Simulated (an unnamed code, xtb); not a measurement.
PBE against PBE0 for [BH4O3]+ (SMILES OB(O)[OH2+]), multiplicity 1. Each level is taken at its own relaxed geometries (xtb for GFN2-xTB; the unnamed code for the rest; where no basis is named, def2-TZVP; correlated levels with the program's default frozen cores; DFT functionals carry a dispersion term only where D3 is named).

The structure compared is the lowest at PBE0 among those that both levels reach and that pass the checks made (modes over 15 cm⁻¹, clear bonding, no singlet with degenerate open orbitals and, where defined, T1 under 0.022 for singlets or 0.03 for open shells and <S²> within 0.1 of the pure value). Its geometry at PBE:

```xyz
8

O      1.1316    -0.9767    -0.2222
B      0.3474     0.0824    -0.0298
O      0.5993     1.3855    -0.0280
O     -1.0647    -0.4282     0.2268
H      2.0873    -0.8195    -0.3321
H     -0.0313     2.0729     0.2416
H     -1.1966    -1.3987     0.1312
H     -1.8731     0.0822     0.0125
```
Charge +1, spin multiplicity 1.

```csv
quantity,GFN2-xTB,PBE,PBE0,MP2
OOB[OH2+] (C1) above OB(O)[OH2+] (C1) (kcal/mol),-,104.4,(withheld),115.3
shortest O–B bond (Å),1.296,1.327,(withheld),1.323
longest O–B bond (Å),1.544,1.523,(withheld),1.507
mean O–H bond (Å),0.966,0.977,(withheld),0.971
highest mode (cm⁻¹),3605,3748,(withheld),3853
harmonic zero-point energy (kcal/mol),34.44,36.21,(withheld),37.31
```

### Question
Estimate the withheld PBE0 values from the levels shown.

### Answer

- OOB[OH2+] (C1) above OB(O)[OH2+] (C1) (kcal/mol), PBE0: 110.1
- shortest O–B bond (Å), PBE0: 1.316
- longest O–B bond (Å), PBE0: 1.501
- mean O–H bond (Å), PBE0: 0.966
- highest mode (cm⁻¹), PBE0: 3901
- harmonic zero-point energy (kcal/mol), PBE0: 37.44

PBE − PBE0: OOB[OH2+] (C1) above OB(O)[OH2+] (C1) (kcal/mol) -5.7; shortest O–B bond (Å) +0.011; longest O–B bond (Å) +0.022; mean O–H bond (Å) +0.011; highest mode (cm⁻¹) -154; harmonic zero-point energy (kcal/mol) -1.22.

A dash: that level gave no like point that passes the checks.

Energy differences are electronic, without zero-point terms. The ab initio and DFT runs are restricted. MP2 started from a stationary point reached with PBE/def2-TZVP. Only some starts were tried; other isomers or loose complexes may lie lower. Modes are matched by rank, not by symmetry. 

PBE0 is itself an approximate functional, so these are differences between two approximations. Differences are taken before rounding.
Bonds are judged by distance (1.2 times the sum of covalent radii, 1.32 for bridging hydrogen, 1.5 where pieces are held stiffly; atoms across a flat four-ring of two O, N, S or halogen bridges, and doubly bridged s-block atoms, are not joined).
